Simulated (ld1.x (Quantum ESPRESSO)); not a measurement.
# Cutoff test, astatine, PAW

* Element: At (Z = 85)
* Generator: ld1.x (Quantum ESPRESSO) 7.5
* Type: PAW
* Functional: LDA (PZ)
* Relativity: scalar-relativistic
* Frozen core: [Xe] 4f14
* Valence charge: 17
* Reference configuration: 5d10 6s1.75 6p5.25
* Partial waves: 6s (bound): rcut 1.55, rcutus 1.85 bohr; 6s channel at 2.7 Ry: rcut 1.55, rcutus 1.85 bohr; 6p (bound): rcut 2.10, rcutus 2.50 bohr; 6p channel at 1.1 Ry: rcut 2.10, rcutus 2.50 bohr; 5d (bound): rcut 1.35, rcutus 1.70 bohr; 5d channel at 2.2 Ry: rcut 1.35, rcutus 1.70 bohr
* Local potential: all-electron potential smoothed inside 1.45 bohr (lloc = -2)
* Core correction: Bessel-smoothed model core inside 1.20 bohr
* Augmentation charge: BESSEL, radius 0.95 bohr

The pseudo-atom Hamiltonian at the reference potential is diagonalised in spherical Bessel functions j_l(qr) that vanish at 20 bohr, with q² up to the cutoff. All-electron valence levels (Ry): 6s -1.4631, 6p -0.5152, 5d -2.9491.

**Question.** How do the lowest levels (Ry) of each channel move with the cutoff, and are there ghosts?

**Answer.**

```tsv
cutoff (Ry)	s #1	p #1	p #2	d #1	d #2	f #1	Σ f·Δε (mRy)
8	-1.4495	-0.5135	0.0283	-1.3522	0.0652	0.1150	16002.8
12	-1.4618	-0.5151	0.0283	-2.2347	0.0629	0.1150	7148.3
18	-1.4625	-0.5152	0.0283	-2.7650	0.0613	0.1150	1843.5
21	-1.4627	-0.5152	0.0283	-2.8519	0.0609	0.1150	973.6
30	-1.4630	-0.5152	0.0283	-2.9346	0.0603	0.1150	145.8
40	-1.4631	-0.5152	0.0283	-2.9481	0.0597	0.1150	11.0
50	-1.4632	-0.5152	0.0283	-2.9484	0.0591	0.1150	7.8
60	-1.4632	-0.5152	0.0283	-2.9489	0.0590	0.1150	2.3
70	-1.4632	-0.5152	0.0283	-2.9491	0.0590	0.1150	1.3
90	-1.4632	-0.5152	0.0283	-2.9491	0.0590	0.1150	0.6
110	-1.4632	-0.5152	0.0283	-2.9491	0.0590	0.1150	0.4
400	-1.4632	-0.5152	0.0283	-2.9492	0.0590	0.1150	0.0
```

Result: no extra level below or beside the all-electron valence levels (s, p, d, f tested); 10 mRy is reached at 50 Ry and 1 mRy at 90 Ry.

Its largest configuration-test error is +629 meV.

Time and hardware: the calculation behind this took 3 s on one thread (processor not recorded).
